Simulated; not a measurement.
Reactions of CH4BI, SMILES `CBI`.

Program: an electronic-structure code. Geometries: PBE0-D4/def2-TZVP. ΔE: electronic, gas phase. CBS: MP2 limit from def2 TZ/QZ plus the TZ coupled-cluster correction, frozen cores. This one scheme is used for every species, atoms too. Open shells (•) are unrestricted, without spin–orbit coupling. Elements past krypton have def2 core potentials. Bonds to Br, Ge, I are less sure, by a few kJ/mol each and by 10 to 20 or more in all where they break to atoms, as the def2 sets lack core-valence functions. Scalar relativity is left out up to krypton. Each species was taken in one conformer, which may not be the lowest. Close contacts that the SMILES don't draw, and that count in the energies: I···B 2.66 Å in `BB(C)I`.

(1) Order these by ΔE at CCSD(T)/CBS, lowest first. (Estimate.)
A. `CBI` + H₂ → `BI` + CH₄
B. `CBI` → `C[B]I`• + H•
C. `CBI` + `CC(F)Br` → `CBC` + `FC(Br)I`
D. `CBI` + `BN1[SiH2]C1F` → `BB(C)I` + `FC1N[SiH2]1`
E. `CBI` + `C=C(N)O` → `C=C(O)NC` + `BI`
F. `CBI` + `C=[N][GeH]([F])[Cl]` → `C=NBI` + `[CH3][GeH]([F])[Cl]`
G. `CBI` + `[SiH3]S` → `CB[SiH2]S` + HI

Largest T1 diagnostic: 0.014, for `BN1[SiH2]C1F`.

Results:

(1) F (-83.3 kJ/mol), A (-12.2 kJ/mol), E (+79.2 kJ/mol), G (+97.8 kJ/mol), C (+118.1 kJ/mol), D (+128.7 kJ/mol), B (+455.2 kJ/mol).

Wall times of runs on species here (2 to 12 atoms): PBE0-D4/def2-TZVP relaxation (19 runs), 0.15 to 71 s each; PBE0-D4/def2-TZVP vibrational analysis (18 runs), 0.15 s to 3.7 min each. They ran on 2 to 4 threads of various Arm Neoverse and Intel Xeon processors (where recorded). Some hosts were shared, so the times are rough. The program was a development build.
